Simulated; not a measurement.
Mulliken charges of C₂H₅FSi (`C=C(F)[SiH3]`) from B3LYP/def2-TZVPP (PBE0-D4/def2-TZVP geometry).

| atom | x (Å) | y (Å) | z (Å) | charge (e) |
| --- | --- | --- | --- | --- |
| C1 | 0.424 | 1.216 | -0.908 | -0.228 |
| C2 | 0.640 | 0.238 | -0.043 | 0.123 |
| F3 | 1.893 | 0.046 | 0.433 | -0.215 |
| Si4 | -0.632 | -0.966 | 0.631 | 0.266 |
| H5 | 1.225 | 1.866 | -1.243 | 0.115 |
| H6 | -0.573 | 1.378 | -1.295 | 0.109 |
| H7 | -1.939 | -0.627 | 0.018 | -0.062 |
| H8 | -0.242 | -2.356 | 0.282 | -0.054 |
| H9 | -0.706 | -0.843 | 2.108 | -0.054 |

Q: By hand: the dipole of these point charges (1 e Å = 4.8032 D).

A: Σ q r = (-0.343, 0.062, -0.138) e Å, of length 0.375 e Å = 1.80 D.

Q: How does the dipole of the full density compare? (Best estimate.)

A: Computed: (-0.241, 0.068, -0.117) e Å, 1.33 D; the point charges give 1.35 times that, at 6° from its direction.

Point charges leave out the atoms' own dipoles, such as those of lone pairs, and Mulliken's split depends on the basis, so the two needn't agree.

B3LYP here is the variant with VWN-RPA as its local correlation; programs differ in this.

Wall-clock times of runs on this molecule (9 atoms): PBE0-D4/def2-TZVPP single point, 2.3 s; PBE0-D4/def2-TZVP relaxation, 22 s; PBE0-D4/def2-TZVP vibrational analysis, 94 s. They ran on 2 threads of Arm Neoverse V2. The hosts were shared with other jobs. The program was a development build.
